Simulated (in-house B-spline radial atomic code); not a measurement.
Successive ionisation energies of astatine; each step leads to the configuration of the next row (after the last: [Kr] 4d10 4f14 5s2 5p3). NIST's values go from ground level to ground level; the uncertainty of those that are theory runs from under 0.1 % in few-electron ions to several per cent in heavy many-electron ones. Computed with a radial B-spline atomic code at the basis-set limit: non-relativistic Hartree-Fock, average of the configuration, point nuclei.

This level leaves out relativity, spin-orbit splitting included, which matters for heavy ions.

```
  ion           configuration  ionisation energy (eV)  tabulated value (eV)  computed minus tabulated (eV)  highest orbital  largest mean radius (bohr)
   At  [Xe] 4f14 5d10 6s2 6p5                     9.7               9.31751                            0.4               6p                      2.7022
  At+  [Xe] 4f14 5d10 6s2 6p4                    17.8                 17.88                           -0.1               6p                      2.5585
 At2+  [Xe] 4f14 5d10 6s2 6p3                    26.5                 26.58                           -0.1               6p                      2.4455
 At3+  [Xe] 4f14 5d10 6s2 6p2                    35.7                 39.65                           -3.9               6p                      2.3519
 At4+  [Xe] 4f14 5d10 6s2 6p1                    45.5                 50.39                           -4.9               6p                      2.2718
 At5+      [Xe] 4f14 5d10 6s2                    64.6                    72                           -7.4               6s                      1.9962
 At6+      [Xe] 4f14 5d10 6s1                    76.7                  85.1                           -8.4               6s                      1.9451
 At7+          [Xe] 4f14 5d10                   134.3                 130.1                            4.2               5d                       1.074
 At8+           [Xe] 4f14 5d9                       ?                     ?                              ?                ?                           ?
 At9+           [Xe] 4f14 5d8                   175.0                   169                            6.0               5d                      1.0371
At10+           [Xe] 4f14 5d7                   196.2                 192.1                            4.1               5d                      1.0206
At11+           [Xe] 4f14 5d6                   217.9                   212                            5.9               5d                      1.0051
At12+           [Xe] 4f14 5d5                   240.2                   236                            4.2               5d                     0.99036
At13+           [Xe] 4f14 5d4                       ?                     ?                              ?                ?                           ?
At14+           [Xe] 4f14 5d3                   286.1                   287                           -0.9               5d                     0.96308
At15+           [Xe] 4f14 5d2                   309.8                   311                           -1.2               5d                     0.95037
At16+           [Xe] 4f14 5d1                       ?                     ?                              ?                ?                           ?
At17+               [Xe] 4f14                   434.3                   452                          -17.7               5p                     0.85605
At18+  [Kr] 4d10 4f14 5s2 5p5                   460.7                   481                          -20.3               5p                     0.84784
At19+  [Kr] 4d10 4f14 5s2 5p4                   487.4                   510                          -22.6               5p                     0.84032
```

Question: Fill in the row of At8+.

Answer: ionisation energy (eV): 154.4; tabulated value (eV): 149; computed minus tabulated (eV): 5.4; highest orbital: 5d; largest mean radius (bohr): 1.0547.

Question: Fill in the row of At13+.

Answer: ionisation energy (eV): 262.9; tabulated value (eV): 263; computed minus tabulated (eV): -0.1; highest orbital: 5d; largest mean radius (bohr): 0.97639.

Question: Fill in the row of At16+.

Answer: ionisation energy (eV): 333.9; tabulated value (eV): 335; computed minus tabulated (eV): -1.1; highest orbital: 5d; largest mean radius (bohr): 0.93819.

Question: Where is the largest jump?

Answer: From At to At+, by a factor of 1.82 (9.7379 to 17.765 eV); the highest orbital goes from 6p to 6p.

Question: How far is this level of theory from the measured and semi-empirical values?

Answer: Over those 5 rows the differences run from -4.86 to +0.42 eV (mean absolute value 1.9 eV). The calculation leaves out relativity, correlation and, in open shells, the multiplet splittings that an average leaves out.

Time and hardware: 21 timed runs behind this took 0.06 to 0.26 s of wall time each (median 0.11 s), on one thread (processor not recorded).
